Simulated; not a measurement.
## Molecular dynamics of ClH$_{5}$N$_{2}$Si

Input:

```yaml
crystal:
  periodic: [false, false, false]
  atoms:
    - { symbol: Si, position_ang: [-0.110483, 8.2e-05, -0.01277] }
    - { symbol: H, position_ang: [-0.117933, -0.088726, 1.486735] }
    - { symbol: Cl, position_ang: [1.927783, 0.108679, -0.528435] }
    - { symbol: "N", position_ang: [-0.796966, 1.372209, -0.806321] }
    - { symbol: H, position_ang: [-1.794194, 1.568513, -0.694914] }
    - { symbol: H, position_ang: [-0.246806, 2.228534, -0.896509] }
    - { symbol: "N", position_ang: [-0.991822, -1.380598, -0.551193] }
    - { symbol: H, position_ang: [-0.912586, -2.258538, -0.033015] }
    - { symbol: H, position_ang: [-1.090891, -1.550154, -1.555778] }
basis:
  gaussian: { orbitals: def2-SVP }
hamiltonian:
  xc: pbe
  dispersion: d4
md:
  timestep: 0.5
  n_steps: 150
  ensemble: nvt_langevin
  temperature: 300.0
  initial_velocities: maxwell_boltzmann
  seed: 117239
  friction: 0.02
```

Run as:

```bash
$ dft run input.yaml --threads 1 --pin off --max-ram 2048MiB --backend cpu --events-out ev --progress --plain --runs-dir out
```

It starts from a relaxed structure.

Output, in part (step lines, the closing report, with atoms numbered from 0):

```
md step     0: t =     0.00 fs  T =   266.7 K  F+E_penalty+E_count = -23443.23897979 eV  E_kin = 0.310224 eV  (27 SCF iters)
md step     1: t =     0.50 fs  T =   263.4 K  F+E_penalty+E_count = -23443.22644420 eV  E_kin = 0.306477 eV  (28 SCF iters)
md step     2: t =     1.00 fs  T =   257.4 K  F+E_penalty+E_count = -23443.19483293 eV  E_kin = 0.299450 eV  (28 SCF iters)
md step     3: t =     1.50 fs  T =   193.8 K  F+E_penalty+E_count = -23443.16024924 eV  E_kin = 0.225448 eV  (28 SCF iters)
md step     4: t =     2.00 fs  T =   184.5 K  F+E_penalty+E_count = -23443.13806193 eV  E_kin = 0.214643 eV  (29 SCF iters)
md step     5: t =     2.50 fs  T =   171.1 K  F+E_penalty+E_count = -23443.13306589 eV  E_kin = 0.198999 eV  (29 SCF iters)
md step     6: t =     3.00 fs  T =   170.1 K  F+E_penalty+E_count = -23443.14369338 eV  E_kin = 0.197883 eV  (28 SCF iters)
md step     7: t =     3.50 fs  T =   180.6 K  F+E_penalty+E_count = -23443.16329528 eV  E_kin = 0.210093 eV  (29 SCF iters)
[... lines left out ...]
Total energy: -23443.05656551 eV, -861.5164385082 hartree
Atom 0 at     0.030522     0.082688    -0.144392 Å, force    -0.155700     0.253880    -0.530229 eV/Å
Atom 1 at     0.154015     0.174164     1.325373 Å, force    -0.168549    -0.233838     0.414765 eV/Å
Atom 2 at     2.096247    -0.096147    -0.679402 Å, force    -0.452037    -0.024046    -0.052667 eV/Å
Atom 3 at    -0.441024     1.544289    -0.954310 Å, force    -0.480883     0.626897    -0.411316 eV/Å
Atom 4 at    -1.337856     2.062517    -1.104740 Å, force     0.628075    -1.036714     0.437758 eV/Å
Atom 5 at     0.317056     2.199138    -1.158464 Å, force     0.183467    -0.118803    -0.025345 eV/Å
Atom 6 at    -1.053322    -1.221967    -0.550624 Å, force     0.637590     1.912319     0.147149 eV/Å
Atom 7 at    -1.035268    -2.044730     0.008019 Å, force    -0.055605    -1.145113     0.573164 eV/Å
Atom 8 at    -1.331044    -1.360615    -1.509736 Å, force    -0.136358    -0.234582    -0.553279 eV/Å
Dipole moment:    -0.500123     0.023969    -0.119241 e Å
```

The steps, from the saved trajectory:

```json
{"time (fs)": "0.0", "T (K)": "267", "potential energy less start (eV)": "0.000"}
{"time (fs)": "2.5", "T (K)": "171", "potential energy less start (eV)": "0.106"}
{"time (fs)": "5.0", "T (K)": "181", "potential energy less start (eV)": "0.056"}
{"time (fs)": "7.5", "T (K)": "197", "potential energy less start (eV)": "0.084"}
{"time (fs)": "10.0", "T (K)": "232", "potential energy less start (eV)": "0.104"}
{"time (fs)": "12.5", "T (K)": "221", "potential energy less start (eV)": "0.153"}
{"time (fs)": "15.0", "T (K)": "177", "potential energy less start (eV)": "0.160"}
{"time (fs)": "17.5", "T (K)": "190", "potential energy less start (eV)": "0.145"}
{"time (fs)": "20.0", "T (K)": "203", "potential energy less start (eV)": "0.172"}
{"time (fs)": "22.5", "T (K)": "207", "potential energy less start (eV)": "0.139"}
{"time (fs)": "25.0", "T (K)": "160", "potential energy less start (eV)": "0.225"}
{"time (fs)": "27.5", "T (K)": "217", "potential energy less start (eV)": "0.180"}
{"time (fs)": "30.0", "T (K)": "219", "potential energy less start (eV)": "0.201"}
{"time (fs)": "32.5", "T (K)": "206", "potential energy less start (eV)": "0.207"}
{"time (fs)": "35.0", "T (K)": "177", "potential energy less start (eV)": "0.212"}
{"time (fs)": "37.5", "T (K)": "183", "potential energy less start (eV)": "0.235"}
{"time (fs)": "40.0", "T (K)": "155", "potential energy less start (eV)": "0.240"}
{"time (fs)": "42.5", "T (K)": "187", "potential energy less start (eV)": "0.237"}
{"time (fs)": "45.0", "T (K)": "246", "potential energy less start (eV)": "0.183"}
{"time (fs)": "47.5", "T (K)": "255", "potential energy less start (eV)": "0.184"}
{"time (fs)": "50.0", "T (K)": "327", "potential energy less start (eV)": "0.153"}
{"time (fs)": "52.5", "T (K)": "282", "potential energy less start (eV)": "0.219"}
{"time (fs)": "55.0", "T (K)": "355", "potential energy less start (eV)": "0.216"}
{"time (fs)": "57.5", "T (K)": "317", "potential energy less start (eV)": "0.224"}
{"time (fs)": "60.0", "T (K)": "297", "potential energy less start (eV)": "0.192"}
{"time (fs)": "62.5", "T (K)": "310", "potential energy less start (eV)": "0.190"}
{"time (fs)": "65.0", "T (K)": "337", "potential energy less start (eV)": "0.154"}
{"time (fs)": "67.5", "T (K)": "319", "potential energy less start (eV)": "0.145"}
{"time (fs)": "70.0", "T (K)": "295", "potential energy less start (eV)": "0.131"}
{"time (fs)": "72.5", "T (K)": "304", "potential energy less start (eV)": "0.132"}
{"time (fs)": "75.0", "T (K)": "256", "potential energy less start (eV)": "0.182"}
```

All steps were run. A run of 0.075 ps of so small a system gives no equilibrium averages.

The same pairs are bonded in the first frame and the last. Pairs count as bonded within 1.25 times the sum of covalent radii (0.12 Å more for H–H).

Last frame:

```xyz
9
Properties=species:S:1:pos:R:3
Si 0.030 0.083 -0.144
H 0.154 0.174 1.325
Cl 2.096 -0.096 -0.679
N -0.441 1.544 -0.954
H -1.338 2.062 -1.105
H 0.317 2.199 -1.159
N -1.053 -1.222 -0.551
H -1.035 -2.045 0.008
H -1.331 -1.361 -1.510
```

Time of the run: 5 min on 1 thread of AMD EPYC 7B13 (Zen 3), with other jobs on the host, peak memory 0.14 GiB.
